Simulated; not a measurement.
Input (CCSD(T)/def2-TZVPP):

Input:
```yaml
crystal:
  periodic: [false, false, false]
  atoms:
    - {symbol: Li, position_ang: [-0.00000000, -0.00000000, -1.71462722]}
    - {symbol: Cl, position_ang: [0.00000000, 0.00000000, 0.30258127]}
basis:
  gaussian:
    orbitals: def2-TZVPP
magnetization: {spin_polarized: false}
correlation: {method: ccsd_t, electrons: outside_noble_gas}
```

Output:

```
Functional definition: HF
integrals: 0.03 GiB planned
392 factors; integrals over basis functions are off by at most 1.4e-3 eV
mean field: 0.09 GiB planned
mean field evaluation 1: about -12708.0404 eV, gradient 1.6e1 eV
mean field evaluation 2: about -12708.0425 eV, gradient 1.6e1 eV
mean field evaluation 4: about -12708.8399 eV, gradient 6.5e-1 eV
mean field evaluation 8: about -12708.8417 eV, gradient 8.7e-4 eV
mean field evaluation 16: about -12708.8417 eV, gradient 7.4e-6 eV
mean field -12708.84171394 eV, -467.0413186251 hartree, gradient 7.4e-6 eV, S^2 0.000000; 0 other end points of the search recorded, 0 dependent functions left out
6 core orbitals not correlated
reference -12708.84171394 eV, -467.0413186251 hartree; 4, 4 occupied and 51, 51 virtual orbitals, 392 factors
second order -5.46619099 eV of doubles, -0.00000000 eV of singles
coupled cluster: 0.09 GiB planned
cycle   1  -5.80668151 eV  change   -3.4e-1 eV  update   3.6e-2
cycle   2  -5.91205322 eV  change   -1.1e-1 eV  update   9.7e-3
cycle   3  -5.92084297 eV  change   -8.8e-3 eV  update   3.6e-3
cycle   4  -5.91998341 eV  change    8.6e-4 eV  update   1.2e-3
cycle   5  -5.91970919 eV  change    2.7e-4 eV  update   4.9e-4
cycle   6  -5.91969493 eV  change    1.4e-5 eV  update   1.7e-4
cycle   7  -5.91969183 eV  change    3.1e-6 eV  update   4.8e-5
cycle   8  -5.91969599 eV  change   -4.2e-6 eV  update   1.5e-5
cycle   9  -5.91969674 eV  change   -7.6e-7 eV  update   5.1e-6
perturbative correction -0.22144004 eV, -0.0081377715 hartree
Total energy: -12714.98285073 eV, -467.2670012394 hartree
```
